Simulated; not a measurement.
Energy difference R1 → P1, each structure at its B3LYP-D3(BJ)/def2-TZVP stationary point, reached from a drawn start; harmonic modes at that level show minima.
R1, BFGeH6O (SMILES B[O][GeH3].F) (charge 0, multiplicity 1, Z-matrix in Å and degrees):
```
O
B 1 1.3515
H 2 1.1931 1 117.62
H 2 1.1978 3 122.29 1 -180.00
Ge 1 1.8327 2 127.14 3 179.99
H 5 1.5296 1 104.94 2 120.33
H 5 1.5296 6 113.00 1 -113.80
H 5 1.5328 6 113.35 7 -130.71
H 1 1.6759 2 122.50 3 0.03
F 9 0.9458 1 168.34 2 179.95
```
P1, BFGeH6O (SMILES BF.[OH][GeH3]) (charge 0, multiplicity 1, Z-matrix in Å and degrees):
```
Ge
O 1 1.7872
H 2 0.9636 1 112.14
H 1 1.5311 2 104.99 3 171.11
H 1 1.5402 4 112.36 2 -120.60
H 1 1.5521 4 110.59 5 -121.75
F 3 2.2940 2 135.73 1 -32.12
B 7 1.3327 3 115.65 2 -21.62
H 8 1.1902 7 117.62 3 -59.00
H 8 1.1908 9 124.90 7 176.90
```

P less R. No zero-point or thermal terms; no spin–orbit coupling. One arrangement of each flexible species, with no search for the lowest. No counterpoise correction.

Cores are frozen in the correlated methods.

Programs: an electronic-structure code (Gaussian orbitals). All values are computed, each at the level named.

**Question.** What is the computed reaction energy (BLYP/def2-TZVPPD)?

**Answer.** 6.9 kcal/mol

**Question.** What is the computed reaction energy (MP2/aug-cc-pVDZ)?

**Answer.** 9.5 kcal/mol

**Question.** Give the reaction energy at the level HF/aug-cc-pVQZ.

**Answer.** 3.9 kcal/mol

The program is a first-principles code.
